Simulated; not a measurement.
Reactions of C2H6FNOSi (`C[SiH2]OC(=N)F`).

Gas-phase electronic energies from the program, PBE0-D4/def2-TZVP geometries. CCSD(T)/CBS is the MP2 limit (def2-TZVPP, def2-QZVPP) plus CCSD(T) − MP2 in def2-TZVPP, frozen cores. This one scheme is used for every species. DFT in def2-TZVPP. B3LYP here is the variant with VWN-RPA as its local correlation; programs differ in this. Triplets are unrestricted, without spin–orbit coupling. One conformer a species, not always the lowest.

```csv
reaction,r2SCAN-D4 (kcal/mol),B3LYP-D4 (kcal/mol),CCSD(T)/CBS(def2) (kcal/mol)
`C[SiH2]OC(=N)F` + `[BH2][AlH][OH]` → `[BH2][AlH][O][SiH2]C` + `N=C(O)F`,-9.4,-9.4,-8.7
`C[SiH2]OC(=N)F` → `C=C[Si](N)(O)F`,-67.9,-70.0,-75.9
`C[SiH2]OC(=N)F` → `[CH2]` (triplet) + `N=C(F)O[SiH3]`,112.4,115.0,116.9
`C[SiH2]OC(=N)F` + `CC=N` → `C/C=N\[SiH2]C` + `N=C(O)F`,8.8,8.9,10.2
`C[SiH2]OC(=N)F` → `N=C(O)F` + `C[SiH]`,77.9,73.2,74.6
`C[SiH2]OC(=N)F` + `[OH][Al]([OH])[SiH3]` → `C[O][Al]([OH])[SiH3]` + `N=C(F)O[SiH3]`,27.0,25.0,27.3
```

Largest T1 diagnostic: 0.013, for `[OH][Al]([OH])[SiH3]`.

Wall-clock times of runs on species here: CCSD(T)/def2-QZVPP single point (2 runs), 5.5 s to 3.9 min each. They ran on 2 threads of AMD EPYC 7R13 (where recorded). Some shared hosts; development build.
